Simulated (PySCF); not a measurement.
Species: In(SeMe2)Me3, C5H15InSe.
SMILES: `C[Se](C)->[In]([CH3])([CH3])[CH3]`

Computed with PBE0-D3(BJ)/def2-SVP geometry optimisation, gas phase, def2 core potentials past Kr in PySCF 2.14.0.

Take the most abundant isotopes and a rigid rotor. 

Problem. Give the principal moments of inertia and the rotational constants in GHz.

Solution. Ia = 339.12, Ib = 782.09, Ic = 820.29 u·Å²; 505379 MHz·u·Å²/I gives 1490, 646.2 and 616.1 MHz, that is A = 1.4903, B = 0.6462, C = 0.6161 GHz.

Problem. Classify the top.

Solution. A near-prolate asymmetric top: κ = (2 × 646.2 − 1490 − 616.1)/(1490 − 616.1) = -0.93.

Problem. Is it planar, by Δ = Ic − Ia − Ib?

Solution. Not planar: Δ = Ic − Ia − Ib = -300.92 u·Å². For a rigid frame Δ = −2 Σ m c², so Σ m c² = 150.46 u·Å² lies off the ab plane: 39.25 from hydrogen and 111.21 from heavier atoms. The atom farthest from that plane is 2.73 Å away.

Problem. Give the coordinates in the principal-axis frame, origin at the centre of mass.

Solution. The sense of each axis is arbitrary; atoms in the order of the calculation.
```csv
atom,mass (u),a (Å),b (Å),c (Å)
In1,114.904,-1.186,0.002,0.049
Se2,79.917,1.689,-0.016,-0.429
C3,12.000,2.209,-1.449,0.769
C4,12.000,2.082,1.472,0.750
H5,1.008,1.655,-1.366,1.713
H6,1.008,3.293,-1.416,0.945
H7,1.008,1.946,-2.393,0.273
H8,1.008,1.539,1.352,1.697
H9,1.008,3.164,1.538,0.925
H10,1.008,1.732,2.380,0.243
C11,12.000,-1.060,-0.561,2.162
H12,1.008,-2.052,-0.452,2.629
H13,1.008,-0.364,0.080,2.727
H14,1.008,-0.752,-1.611,2.287
C15,12.000,-1.748,-1.518,-1.410
H16,1.008,-2.845,-1.608,-1.461
H17,1.008,-1.344,-2.506,-1.141
H18,1.008,-1.387,-1.254,-2.416
C19,12.000,-1.398,2.122,-0.448
H20,1.008,-2.458,2.369,-0.618
H21,1.008,-0.853,2.365,-1.375
H22,1.008,-1.027,2.771,0.359
```

Problem. Where do the levels up to J = 4 lie, in MHz?

Solution. Above 0(0,0):
J = 1: 1(0,1) 1262, 1(1,1) 2106, 1(1,0) 2136
J = 2: 2(0,2) 3786, 2(1,2) 4601, 2(1,1) 4691, 2(2,1) 7223, 2(2,0) 7224
J = 3: 3(0,3) 7570, 3(1,3) 8342, 3(1,2) 8523, 3(2,2) 11010, 3(2,1) 11014, 3(3,1) 15306, 3(3,0) 15307
J = 4: 4(0,4) 12611, 4(1,4) 13330, 4(1,3) 13630, 4(2,3) 16059, 4(2,2) 16071, 4(3,2) 20357, 4(3,1) 20357, 4(4,1) 26370, 4(4,0) 26370
Those of J = 1 are B + C, A + C and A + B.

Problem. Predict some low-J microwave lines.

Solution. The dipole components are |μa| = 3.31 D, |μb| = 0.02 D, |μc| = 1.09 D. Intensities carry the squares of the components, which stand as 1.00 : 0.00 : 0.11 (a : b : c). Some lines, for components of 0.1 D or more:

| type | branch | J(Ka,Kc) | MHz | lower level (cm⁻¹) |
| --- | --- | --- | --- | --- |
| c | Q | 3(1,3) ← 3(0,3) | 772 | 0.253 |
| c | Q | 2(1,2) ← 2(0,2) | 815 | 0.126 |
| c | Q | 1(1,1) ← 1(0,1) | 844 | 0.042 |
| a | R | 1(0,1) ← 0(0,0) | 1262 | 0.000 |
| c | R | 1(1,0) ← 0(0,0) | 2136 | 0.000 |
| c | Q | 3(2,2) ← 3(1,2) | 2488 | 0.284 |
| a | R | 2(1,2) ← 1(1,1) | 2494 | 0.070 |
| a | R | 2(0,2) ← 1(0,1) | 2524 | 0.042 |
| c | Q | 2(2,1) ← 2(1,1) | 2532 | 0.156 |
| a | R | 2(1,1) ← 1(1,0) | 2555 | 0.071 |
| c | R | 2(1,1) ← 1(0,1) | 3429 | 0.042 |
| a | R | 3(1,3) ← 2(1,2) | 3741 | 0.153 |
| a | R | 3(0,3) ← 2(0,2) | 3784 | 0.126 |
| a | R | 3(2,2) ← 2(2,1) | 3787 | 0.241 |
| a | R | 3(2,1) ← 2(2,0) | 3790 | 0.241 |
| a | R | 3(1,2) ← 2(1,1) | 3832 | 0.156 |
| c | Q | 3(3,1) ← 3(2,1) | 4292 | 0.367 |
| c | R | 3(1,2) ← 2(0,2) | 4737 | 0.126 |
| c | R | 2(2,0) ← 1(1,0) | 5088 | 0.071 |
| c | R | 2(2,1) ← 1(1,1) | 5117 | 0.070 |
| c | R | 3(2,1) ← 2(1,1) | 6323 | 0.156 |
| c | R | 3(2,2) ← 2(1,2) | 6409 | 0.153 |
| c | R | 3(3,0) ← 2(2,0) | 8082 | 0.241 |
| c | R | 3(3,1) ← 2(2,1) | 8083 | 0.241 |

Problem. Estimate the classical rotational partition function at 10 K, 100 K and 200 K.

Solution. Point group C1, symmetry number σ = 1; q = (√π/σ)·√((kT/h)³/(ABC)), k/h = 20836.6 MHz/K: 6920 at 10 K, 219000 at 100 K, 619000 at 200 K.

Atoms past krypton carry def2 core potentials. Not checked by PBE0-D3(BJ)/def2-SVP frequencies. Zero-point vibration and centrifugal distortion are left out. A rigid rotor knows nothing of internal rotation, which can split or shift real lines.

Run time: the PBE0-D3(BJ)/def2-SVP geometry optimisation behind this (22 atoms in its input) took 5.6 min of wall time on one thread of Intel Xeon 6975P-C, with a peak memory of 0.99 GiB. The host was shared with other jobs.
